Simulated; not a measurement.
Results of a calculation; reference values are marked as such.
Correlation energies from several functionals, in hartree. Species: Cu+ [Ar] 3d10; Al+ [Ne] 3s2; Ra2+ [Rn]; Mn+ [Ar] 3d5 4s1; In+ [Kr] 4d10 5s2. Code: a radial shooting solver on a logarithmic mesh with Libxc functionals. Model: non-relativistic Kohn-Sham, PBE, spin-polarised, spherical densities, point nucleus. Every spin shell is full or empty, so the densities are truly spherical. Functionals are evaluated on that one density, not self-consistently.

| functional | Cu+ | Al+ | Ra2+ | Mn+ | In+ |
|---|---|---|---|---|---|
| PW92 | -2.5138 | -0.93079 | -9.1254 | -1.9974 | -4.6153 |
| VWN5 | -2.5258 | -0.93519 | -9.1615 | -2.0075 | -4.6355 |
| PZ | -2.5092 | -0.92838 | -9.1364 | -1.9857 | -4.6136 |
| Wigner | -1.4921 | -0.61587 | -4.6659 | -1.1265 | -2.5715 |
| Chachiyo | -2.4748 | -0.91346 | -9.0294 | -1.9588 | -4.5543 |
| PBE | -1.3261 | -0.42273 | -5.3955 | -1.0140 | -2.5683 |
| PBEsol | -1.5187 | -0.50049 | -6.0316 | -1.1696 | -2.9075 |
| AM05 | -2.3143 | -0.83760 | -8.6126 | -1.8327 | -4.2978 |
| OP (B88) | -1.3063 | -0.46347 | -4.6355 | -0.99918 | -2.3799 |
| TPSS | -1.3293 | -0.42738 | -5.3931 | -1.0152 | -2.5710 |
| SCAN | -1.3407 | -0.42611 | -5.4160 | -1.0188 | -2.5692 |
| r2SCAN | -1.3474 | -0.42958 | -5.4371 | -1.0268 | -2.5847 |
| Tao-Mo | -1.2637 | -0.38282 | -5.2781 | -0.95511 | -2.4816 |

Cost: 5 timed runs behind this took 0.1 to 0.25 s of wall time each (median 0.15 s), on one thread (processor not recorded).
